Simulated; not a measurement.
All-electron atom: Fl in [Rn] 5f14 6d10 7s1 7p3 (a chosen configuration; the ground configuration is not known).

Calculated with a radial shooting solver on a logarithmic mesh with Libxc functionals: Dirac Kohn-Sham, exchange-only PBE, spin-unpolarised, spherical densities, point nucleus; open shells are shared between the two j in proportion to 2j + 1.

Energy parts (eV):
| part | energy |
|---|---|
| total | -1359304.02 |
| kinetic | 2048053.43 |
| electron-nucleus | -3866999.71 |
| Hartree | 479405.37 |
| exchange | -19763.10 |

Orbitals (lengths in bohr, moments of r in powers of bohr; r(max) is where P^2 peaks):
1s1/2: occ. 2; eigenvalue (eV) -202979.3; r(max) 0.004909; <r> 0.009360; <r^4> 5.371e-08
2s1/2: occ. 2; eigenvalue (eV) -41641.44; r(max) 0.03308; <r> 0.03848; <r^4> 6.359e-06
2p1/2: occ. 2; eigenvalue (eV) -40316.39; r(max) 0.02136; <r> 0.02983; <r^4> 3.332e-06
2p3/2: occ. 4; eigenvalue (eV) -28208.55; r(max) 0.03385; <r> 0.04370; <r^4> 0.00001082
3s1/2: occ. 2; eigenvalue (eV) -11193.57; r(max) 0.09591; <r> 0.1026; <r^4> 0.0002323
3p1/2: occ. 2; eigenvalue (eV) -10616.07; r(max) 0.08736; <r> 0.09506; <r^4> 0.0001889
3p3/2: occ. 4; eigenvalue (eV) -7676.126; r(max) 0.1115; <r> 0.1198; <r^4> 0.0004407
3d3/2: occ. 4; eigenvalue (eV) -6889.886; r(max) 0.08413; <r> 0.1020; <r^4> 0.0002638
3d5/2: occ. 6; eigenvalue (eV) -6404.451; r(max) 0.08992; <r> 0.1086; <r^4> 0.0003249
4s1/2: occ. 2; eigenvalue (eV) -3226.513; r(max) 0.2129; <r> 0.2206; <r^4> 0.004369
4p1/2: occ. 2; eigenvalue (eV) -2956.273; r(max) 0.2078; <r> 0.2167; <r^4> 0.004240
4p3/2: occ. 4; eigenvalue (eV) -2113.674; r(max) 0.2518; <r> 0.2616; <r^4> 0.008751
4d3/2: occ. 4; eigenvalue (eV) -1729.795; r(max) 0.2378; <r> 0.2528; <r^4> 0.008227
4d5/2: occ. 6; eigenvalue (eV) -1597.887; r(max) 0.2489; <r> 0.2644; <r^4> 0.009741
4f5/2: occ. 6; eigenvalue (eV) -1094.769; r(max) 0.2028; <r> 0.2435; <r^4> 0.007852
4f7/2: occ. 8; eigenvalue (eV) -1055.737; r(max) 0.2075; <r> 0.2489; <r^4> 0.008491
5s1/2: occ. 2; eigenvalue (eV) -854.0395; r(max) 0.4236; <r> 0.4355; <r^4> 0.06258
5p1/2: occ. 2; eigenvalue (eV) -735.1285; r(max) 0.4281; <r> 0.4431; <r^4> 0.06867
5p3/2: occ. 4; eigenvalue (eV) -490.8065; r(max) 0.5102; <r> 0.5304; <r^4> 0.1400
5d3/2: occ. 4; eigenvalue (eV) -328.2254; r(max) 0.5256; <r> 0.5586; <r^4> 0.1822
5d5/2: occ. 6; eigenvalue (eV) -294.4493; r(max) 0.5481; <r> 0.5839; <r^4> 0.2174
5f5/2: occ. 6; eigenvalue (eV) -101.6681; r(max) 0.5843; <r> 0.6672; <r^4> 0.4363
5f7/2: occ. 8; eigenvalue (eV) -94.3101; r(max) 0.5964; <r> 0.6830; <r^4> 0.4810
6s1/2: occ. 2; eigenvalue (eV) -164.0470; r(max) 0.8333; <r> 0.8809; <r^4> 1.041
6p1/2: occ. 2; eigenvalue (eV) -120.8756; r(max) 0.8746; <r> 0.9388; <r^4> 1.381
6p3/2: occ. 4; eigenvalue (eV) -67.8119; r(max) 1.067; <r> 1.167; <r^4> 3.353
6d3/2: occ. 4; eigenvalue (eV) -20.4009; r(max) 1.256; <r> 1.480; <r^4> 10.30
6d5/2: occ. 6; eigenvalue (eV) -16.0412; r(max) 1.331; <r> 1.591; <r^4> 14.18
7s1/2: occ. 1; eigenvalue (eV) -16.1870; r(max) 1.869; <r> 2.138; <r^4> 40.17
7p1/2: occ. 1; eigenvalue (eV) -7.0627; r(max) 2.181; <r> 2.646; <r^4> 108.0
7p3/2: occ. 2; eigenvalue (eV) -2.6322; r(max) 3.036; <r> 3.911; <r^4> 588.8

The highest occupied level is 7p3/2 at -2.632 eV. The density falls to 0.001 e/bohr^3 at r = 5.05 bohr. Summed over all electrons, <r^2> = 102.2 bohr^2, which gives a Langevin (diamagnetic) susceptibility term of -81 x 10^-6 cm^3/mol.

Run on one thread of a shared host, so times are rough (Arm Neoverse N1): 0.32 s of CPU time, 0.32 s wall, 15 iterations on 2728 mesh points.
